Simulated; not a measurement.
A geometry optimisation was started from the structure below. [Hf(OH)4]+ (intended: bonds 4 Hf–O, 4 H–O), every atom displaced at random, sigma 0.30 A.

```xyz
9

Hf     0.3611    -0.3849    -0.3687
O      1.8155    -0.2737    -1.4691
H      2.3621    -0.0530    -1.0772
O      0.2748    -0.1612     2.1171
H     -0.0053     0.7332     1.9861
O     -0.7779     1.7700     0.0224
H     -1.2332     1.8041    -1.5850
O     -0.9750    -1.1345     0.0790
H     -1.8220    -2.3000     0.2953
```
Charge +1, spin multiplicity 2.

Level of theory: PBE0/def2-TZVP with def2 ECPs, unrestricted.

After 18 energy evaluations the energy has fallen by 361.9 kcal/mol and it returns to the intended bonding, four OH groups on Hf. Against the start: No longer counted as bonds: Hf1–H3 (2.15 → 2.83 Å). Newly counted as bonds: O6–H7 (1.67 → 0.96 Å), O8–H9 (1.46 → 0.97 Å). The end point (C2): minimum.

Final geometry:
```xyz
9

Hf     0.1257     0.1772    -0.2567
O      1.7502    -0.3287    -1.0577
H      2.5667    -0.4669    -1.5381
O      0.1486    -0.0934     1.7569
H     -0.4503     0.1090     2.4904
O     -0.7854     1.6882    -0.9075
H     -1.1529     2.4590    -1.3403
O     -1.1472    -1.3140     0.2768
H     -1.0552    -2.2303     0.5760
```

At the end point <S²> = 0.77. Spin–orbit coupling is left out, which matters for heavy atoms. The multiplicity was held at 2; other spin states were not compared, and one may lie lower. Bonds are judged by distance (1.2 times the sum of covalent radii, 1.32 for bridging hydrogen, 1.5 where pieces are held stiffly; atoms across a flat four-ring of two O, N, S or halogen bridges, and doubly bridged s-block atoms, are not joined).
